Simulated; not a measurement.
Reactions of `CCC(C)(CC)CC`.

Program: an electronic-structure code. Geometries: PBE0-D4/def2-TZVP. ΔE: electronic, gas phase. CCSD(T)/CBS adds triple-zeta CCSD(T) − MP2 to the extrapolated MP2 energy (def2 sets, frozen cores). This one scheme is used for every species, atoms too. Functionals use def2-TZVPP. B3LYP here is the variant with VWN-RPA as its local correlation; programs differ in this. Open shells (•) are unrestricted, without spin–orbit coupling. Spin–orbit coupling would lower the free atoms: a little for C. Each species was taken in one conformer, which may not be the lowest.

| reaction | ωB97M-V (kJ/mol) | B3LYP-D4 (kJ/mol) |
| --- | --- | --- |
| `CCC(C)(CC)CC` → `CCC(C)(C)CC` + `[CH2]` (triplet) | 434 | 422 |
| `CCC(C)(CC)CC` + `[SiH3]S` → `CCS[SiH3]` + `CCC(C)CC` | 15 | 6 |
| `CCC(C)(CC)CC` → `CC(C)C(C)C(C)C` | 7 | 6 |
| `CCC(C)(CC)CC` + `NB(N)O` → `CNB(N)O` + `CCC(CC)CC` | 42 | 34 |
| `CCC(C)(CC)CC` → `CCC(C)CC(C)C` | -3 | -5 |
| `CCC(C)(CC)CC` → 8 C• + 18 H• | 10401 | 10378 |
| `CCC(C)(CC)CC` + CH₄ → `CCC(C)(C)CC` + `CC` | 5 | 3 |
| `CCC(C)(CC)CC` + H₂ → `CCC(C)(C)CC` + CH₄ | -73 | -77 |
| `CCC(C)(CC)CC` + `N[SiH2][SiH3]` → `CN[SiH2][SiH3]` + `CCC(C)(C)CC` | 36 | 30 |
| `CCC(C)(CC)CC` + `O[SiH]1C=N1` → `CO[SiH]1C=N1` + `CCC(C)(C)CC` | 56 | 48 |

Question: Give the CCSD(T)/CBS values in the same order. (Best estimate.)

Answer: Computed: 432, 14, 7, 45, -3, 10375, 5, -71, 38, 59 kJ/mol.

Largest T1 diagnostic: 0.014, for `O[SiH]1C=N1`.

Wall times of runs on species here (2 to 26 atoms): PBE0-D4/def2-TZVPP single point (18 runs), 0.05 to 10 s each on 2 to 6 threads, plus one NVIDIA H100 GPU for 6 of the runs; PBE0-D4/def2-TZVP vibrational analysis (9 runs), 0.15 s to 6.6 min each on 2 to 4 threads. They ran on AMD EPYC 7R13 or Arm Neoverse V1 (where recorded). Some hosts and some GPUs were shared, so the times are rough. The program was a development build.
